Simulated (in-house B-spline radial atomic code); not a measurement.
Whole-atom quantities along the 107-electron series, configuration [Rn] 5f14 6d5 7s2. Breit and QED terms are first order and not part of the total energy; the density at the nucleus is averaged over the nuclear charge. Computed with an all-electron radial atomic-structure program (B-spline basis): Dirac-Hartree-Fock, average of the configuration, finite nuclei.

For ions that NIST doesn't list, the configuration is carried over from the isoelectronic series.

| ion | Z | E/Z² (Eh) | Σ<r²> (bohr²) | n(0)/Z³ (bohr⁻³) | Lamb diamagnetic shielding (ppm) | repulsion over attraction | Breit energy (eV) | vacuum polarisation (eV) | Dirac less non-relativistic energy (Eh) |
| --- | --- | --- | --- | --- | --- | --- | --- | --- | --- |
| Bh | 107 | -3.6483 | 85.106 | 15.407 | 18767.4 | 0.12846 | 1752.47 | -567.21 | -5035.76 |
| Hs+ | 108 | -3.6726 | 72.239 | 16.371 | 19142.6 | 0.12727 | 1817.44 | -605.96 | -5283.72 |
| Mt2+ | 109 | -3.697 | 63.887 | 17.261 | 19524.5 | 0.12604 | 1884.47 | -646.75 | -5541.72 |
| Ds3+ | 110 | ? | ? | ? | ? | ? | ? | ? | ? |
| Rg4+ | 111 | -3.747 | 52.863 | 19.424 | 20320.3 | 0.12341 | 2025.75 | -738.65 | -6095.4 |
| Cn5+ | 112 | -3.7725 | 48.859 | 20.615 | 20734.3 | 0.12204 | 2100.1 | -789.77 | -6391.39 |
| Fl7+ | 114 | ? | ? | ? | ? | ? | ? | ? | ? |
| Mc8+ | 115 | -3.8511 | 39.965 | 24.848 | 22052.2 | 0.11773 | 2339.62 | -968.43 | -7365.27 |
| Lv9+ | 116 | ? | ? | ? | ? | ? | ? | ? | ? |
| Ts10+ | 117 | -3.9057 | 35.635 | 28.222 | 23001.3 | 0.11473 | 2514.28 | -1111.87 | -8092.77 |
| Og11+ | 118 | -3.9337 | 33.786 | 30.142 | 23500.8 | 0.11319 | 2606.64 | -1192.51 | -8482.89 |

**Question.** Fill in the row of Ds3+.

**Answer.** E/Z² (Eh): -3.7218; Σ<r²> (bohr²): 57.727; n(0)/Z³ (bohr⁻³): 18.261; Lamb diamagnetic shielding (ppm): 19916.6; repulsion over attraction: 0.12475; Breit energy (eV): 1953.85; vacuum polarisation (eV): -690.79; Dirac less non-relativistic energy (Eh): -5811.93.

**Question.** Fill in the row of Fl7+.

**Answer.** E/Z² (Eh): -3.8245; Σ<r²> (bohr²): 42.537; n(0)/Z³ (bohr⁻³): 23.292; Lamb diamagnetic shielding (ppm): 21598.9; repulsion over attraction: 0.1192; Breit energy (eV): 2256.87; vacuum polarisation (eV): -904.11; Dirac less non-relativistic energy (Eh): -7025.33.

**Question.** Fill in the row of Lv9+.

**Answer.** E/Z² (Eh): -3.8782; Σ<r²> (bohr²): 37.682; n(0)/Z³ (bohr⁻³): 26.444; Lamb diamagnetic shielding (ppm): 22518.5; repulsion over attraction: 0.11625; Breit energy (eV): 2425.31; vacuum polarisation (eV): -1037.22; Dirac less non-relativistic energy (Eh): -7720.35.

**Question.** With what power of Z does the column «Breit energy (eV)» change over this range?

**Answer.** A fit of the logarithm of its size against log Z from Z = 107 to 118 has slope 4.06.

Cost: 22 timed runs behind this needed 0.11 to 2.7 s of wall time each (median 0.97 s), on one thread (processor not recorded).
